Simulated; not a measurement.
Reaction (hydrogenolysis of a C–O bond): `NC(O)(F)[SiH2]O` + H₂ → `NC(F)[SiH2]O` + H₂O

Computed with an electronic-structure code on PBE0-D4/def2-TZVP structures; ΔE is electronic, products minus reactants. CCSD(T)/CBS is the MP2 limit (def2-TZVPP, def2-QZVPP) plus CCSD(T) − MP2 in def2-TZVPP, frozen cores. This one scheme is used for every species. Functionals use def2-TZVPP. B3LYP here is the variant with VWN-RPA as its local correlation; programs differ in this. One conformer a species, not always the lowest.

| level | ΔE (kcal/mol) | difference from CCSD(T)/CBS |
| --- | --- | --- |
| PBE0-D4 | -14.1 | 1.2 |
| B2PLYP | -15.2 | 0.1 |
| r2SCAN | -12.5 | 2.8 |
| PBE0 | -15.0 | 0.3 |
| B3LYP | -15.8 | -0.5 |
| HF/def2-TZVPP | -17.2 | -1.9 |
| CCSD/def2-TZVPP | -15.3 | 0.0 |
| HF/def2-QZVPP | -17.6 | -2.3 |
| MP2/def2-QZVPP | -15.4 | -0.1 |
| HF/CBS(def2) | -17.6 | -2.3 |
| CCSD(T)/CBS | -15.3 | 0 |

Largest T1 diagnostic among the species: 0.012.

From PBE to PBE0 (25 % exact exchange), in def2-TZVPP and without D4, ΔE moves by −1.0 kcal/mol. In def2-TZVPP, CCSD(T) changes the Hartree–Fock value by +3.0 kcal/mol (the triples alone add +1.1 kcal/mol) and MP2 changes it by +2.6 kcal/mol.

CCSD(T)/CBS has its own doubt, a few kJ/mol and more with outer-core shells, so smaller differences from it don't rank the levels.

Wall-clock times of runs on species here (2 to 12 atoms): PBE0-D4/def2-TZVP vibrational analysis (2 runs), 0.15 to 0.8 s each on 2 threads; CCSD(T)/def2-TZVPP single point (4 runs), 0.1 s to 7.6 min each on 2 to 4 threads. They ran on Arm Neoverse V1 or Intel Xeon at 2.5 GHz (where recorded). Some hosts were shared with other jobs. The program was a development build.
